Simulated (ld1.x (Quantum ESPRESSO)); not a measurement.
## curium: PAW pseudisation with revPBE, scalar-relativistic reference atom.

| Item | Value |
| --- | --- |
| Element | Cm |
| Generator | ld1.x (Quantum ESPRESSO) 7.5 |
| Type | PAW |
| Functional | revPBE |
| Relativity | scalar-relativistic |
| Frozen core | [Xe] 4f14 5d10 |
| Valence charge | 18 |
| Reference configuration | 5f7 6s2 6p6 6d2 7s1 7p0 |
| Partial waves | 6s (bound): rcut 1.70, rcutus 2.00 bohr; 7s (bound): rcut 1.70, rcutus 2.00 bohr; 6p (bound): rcut 2.40, rcutus 3.15 bohr; 7p (bound, empty): rcut 2.40, rcutus 3.15 bohr; 6d (bound): rcut 4.10, rcutus 4.45 bohr; 6d channel at 2.8 Ry: rcut 4.10, rcutus 4.45 bohr; 5f (bound): rcut 0.85, rcutus 1.10 bohr; 5f channel at 1.55 Ry: rcut 0.85, rcutus 1.10 bohr |
| Local potential | all-electron potential smoothed inside 1.15 bohr (lloc = -1) |
| Core correction | Bessel-smoothed model core inside 0.70 bohr |
| Augmentation charge | PSQ, inside the norm-conserving radii |

Poles of the logarithmic derivatives, all-electron (AE) and pseudo (PS). s: poles at -0.0, 2.3 (AE) and -0.0, 2.3 (PS) Ry. d: poles at 0.0, 1.8, 4.7 (AE) and 0.0, 1.8, 4.8 (PS) Ry. f: poles at 1.3, 3.6 (AE) and 1.3, 3.6 (PS) Ry. Test radius 4.85 bohr.

- Ghost test: ghost state, extra bound levels that the all-electron valence spectrum of the same l lacks: d at -27.6 eV (s, p not tested); a true bound ghost makes a file unfit for plane-wave use (spherical-Bessel basis up to 400 Ry, 20 bohr box)
- Configuration tests: test run stopped at test 1 of 7 (negative rho)
- Lowest eigenvalue of the overlap operator: -0.93 (p channel); it is negative, so in a basis up to 400 Ry S is not positive definite and the file is unfit for use
- Density cutoff estimated by the generator: 719 Ry

Note: ghost state, extra bound levels that the all-electron valence spectrum of the same l lacks: d at -27.6 eV (s, p not tested). A true bound ghost makes a file unfit for plane-wave use. Its overlap operator is not positive definite in a basis up to 400 Ry (lowest eigenvalue s -0.13, p -0.93), so the file is unfit for use: the generalised eigenproblem breaks down once the basis is large enough, and its test numbers describe a broken file.

Run time: the run behind this took 1.9 s of wall time on one thread (processor not recorded).
